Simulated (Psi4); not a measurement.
HBe, charge +1, singlet, at a GFN2-xTB geometry (such geometries of metal compounds can be far from the true shape) (a state made from the parent by changing its charge); BLYP/6-311+G(2d,p) (Psi4).

Here is a job for Psi4.
```
memory 2 GB

molecule mol {
1 1
Be   -0.000000   -0.000000   -0.279547
H     0.000000    0.000000    1.118187
}

set {
  basis 6-311+g(2d,p)
  reference rks
}

energy('blyp')
print_variables()
```

**Question.** Write the output that Psi4 gives for this input, abridged.

**Answer.** 
```
   => Loading Basis Set <=

    Name: 6-311+G(2D,P)
    Role: ORBITAL
    Keyword: BASIS

         ---------------------------------------------------------
                                   SCF
               by Justin Turney, Rob Parrish, Andy Simmonett
                          and Daniel G. A. Smith
                              RKS Reference
         ---------------------------------------------------------

  ==> Geometry <==

    Molecular point group: c2v
    Full point group: C_inf_v

    Geometry (in Angstrom), charge = 1, multiplicity = 1:

       Center              X                  Y                   Z               Mass
    ------------   -----------------  -----------------  -----------------  -----------------
         BE           0.000000000000     0.000000000000    -0.140585845833     9.012183065000
         H            0.000000000000     0.000000000000     1.257148154167     1.007825032230

  Running in c2v symmetry.

  Rotational constants: A = ************  B =      9.51920  C =      9.51920 [cm^-1]
  Rotational constants: A = ************  B = 285378.37892  C = 285378.37892 [MHz]
  Nuclear repulsion =    1.514386029587890

  Charge       = 1
  Multiplicity = 1
  Electrons    = 4
  Nalpha       = 2
  Nbeta        = 2

  ==> Algorithm <==

  SCF Algorithm Type is DF.
  DIIS enabled.
  MOM disabled.
  Fractional occupation disabled.
  Guess Type is SAD.
  Energy threshold   = 1.00e-06
  Density threshold  = 1.00e-06
  Integral threshold = 1.00e-12

  ==> Primary Basis <==

  Basis Set: 6-311+G(2D,P)
    Blend: 6-311+G(2D,P)
    Number of shells: 15
    Number of basis functions: 33
    Number of Cartesian functions: 35
    Spherical Harmonics?: true
    Max angular momentum: 2

  ==> DFT Potential <==

   => LibXC <=

    Version 7.1.2
    S. Lehtola, C. Steigemann, M. J. T. Oliveira, and M. A. L. Marques,  SoftwareX 7, 1–5 (2018) (10.1016/j.softx.2017.11.002)

   => Composite Functional: BLYP <=

    BLYP GGA Exchange-Correlation Functional

    P.J. Stephens et. al., J. Phys. Chem., 98, 11623-11627, 1994
    B. Miehlich et. al., Chem. Phys. Lett., 157(3), 200-206 1989

    Deriv               =              1
    GGA                 =           TRUE
    Meta                =          FALSE

    Exchange Hybrid     =          FALSE
    MP2 Hybrid          =          FALSE

   => Exchange Functionals <=

    1.0000     XC_GGA_X_B88

   => Correlation Functionals <=

    1.0000     XC_GGA_C_LYP

   => LibXC Density Thresholds  <==

    XC_GGA_C_LYP:  1.00E-14
    XC_GGA_X_B88:  1.00E-15

   => Molecular Quadrature <=

    Radial Scheme          =       TREUTLER
    Pruning Scheme         =           NONE
    Nuclear Scheme         =       TREUTLER

    Blocking Scheme        =         OCTREE
    BS radius alpha        =              1
    Pruning alpha          =              1
    Radial Points          =             75
    Spherical Points       =            302
    Total Points           =          44592
    Total Blocks           =            407
    Max Points             =            256
    Max Functions          =             33
    Weights Tolerance      =       1.00E-15

   => Loading Basis Set <=

    Name: (6-311+G(2D,P) AUX)
    Role: JKFIT
    Keyword: DF_BASIS_SCF

  ==> Integral Setup <==

  SCF_SUBTYPE=INCORE selected. In-core MEM_DF algorithm will be used.
  Using in-core AOs.

  ==> MemDFJK: Density-Fitted J/K Matrices <==

    J tasked:                   Yes
    K tasked:                    No
    wK tasked:                   No
    Algorithm:                 Core
    Schwarz Cutoff:           1E-12
    Mask sparsity (%):       0.0000
    Fitting Condition:        1E-10

   => Auxiliary Basis Set <=

  Basis Set: (6-311+G(2D,P) AUX)
    Blend: DEF2-UNIVERSAL-JKFIT + HEAVY-AUG-CC-PVTZ-JKFIT
    Number of shells: 27
    Number of basis functions: 81
    Number of Cartesian functions: 95
    Spherical Harmonics?: true
    Max angular momentum: 3

  Minimum eigenvalue in the overlap matrix is 1.1414801537E-02.
  Reciprocal condition number of the overlap matrix is 2.6616998807E-03.
    Using symmetric orthogonalization.

  ==> Pre-Iterations <==

  SCF Guess: Superposition of Atomic Densities via on-the-fly atomic UHF (no occupation information).

   -------------------------
    Irrep   Nso     Nmo
   -------------------------
     A1        17      17
     A2         2       2
     B1         7       7
     B2         7       7
   -------------------------
    Total      33      33
   -------------------------

  ==> Iterations <==

                           Total Energy        Delta E     RMS |[F,P]|

   @DF-RKS iter SAD:   -14.96040317115515   -1.49604e+01   0.00000e+00
   @DF-RKS iter   1:   -14.90361153066239    5.67916e-02   8.83622e-03 ADIIS/DIIS
   @DF-RKS iter   2:   -14.84066297753164    6.29486e-02   1.18707e-02 ADIIS/DIIS
   @DF-RKS iter   3:   -14.93764305551084   -9.69801e-02   1.21835e-03 ADIIS/DIIS
   @DF-RKS iter   4:   -14.93853243126020   -8.89376e-04   8.96365e-05 DIIS
   @DF-RKS iter   5:   -14.93853839957247   -5.96831e-06   2.24373e-05 DIIS
   @DF-RKS iter   6:   -14.93853859362699   -1.94055e-07   4.21179e-06 DIIS
   @DF-RKS iter   7:   -14.93853860271485   -9.08786e-09   2.74203e-07 DIIS
  Energy and wave function converged.

  ==> Post-Iterations <==

   Electrons on quadrature grid:
      Ntotal   =    4.0000001419 ; deviation = 1.419e-07

    Orbital Energies [Eh]
    ---------------------

    Doubly Occupied:

[...]
    Virtual:

[...]
      17A1     7.127907

    Final Occupation by Irrep:
             A1    A2    B1    B2
    DOCC [     2,    0,    0,    0 ]
    NA   [     2,    0,    0,    0 ]
    NB   [     2,    0,    0,    0 ]

  @DF-RKS Final Energy:   -14.93853860271485

   => Energetics <=

    Nuclear Repulsion Energy =              1.5143860295878899
    One-Electron Energy =                 -21.0377795676720964
    Two-Electron Energy =                   7.5049398854891383
    DFT Exchange-Correlation Energy =      -2.9200849501197821
    Empirical Dispersion Energy =           0.0000000000000000
    VV10 Nonlocal Energy =                  0.0000000000000000
    Total Energy =                        -14.9385386027148499

Computation Completed

Properties will be evaluated at   0.000000,   0.000000,   0.000000 [a0]

Properties computed using the SCF density matrix

 Multipole Moments:

 ------------------------------------------------------------------------------------
     Multipole            Electronic (a.u.)      Nuclear  (a.u.)        Total (a.u.)
 ------------------------------------------------------------------------------------

 L = 1.  Multiply by 2.5417464519 to convert [e a0] to [Debye]
 Dipole X            :          0.0000000            0.0000000            0.0000000
 Dipole Y            :          0.0000000            0.0000000            0.0000000
 Dipole Z            :         -2.3694782            1.3129907           -1.0564875
 Magnitude           :                                                    1.0564875

 ------------------------------------------------------------------------------------

  Variable Map:
  ----------------------------------------------------------------------------
[...]
  Array Variable Map:
  ----------------------------------------------------------------------------
[...]
[...]
```
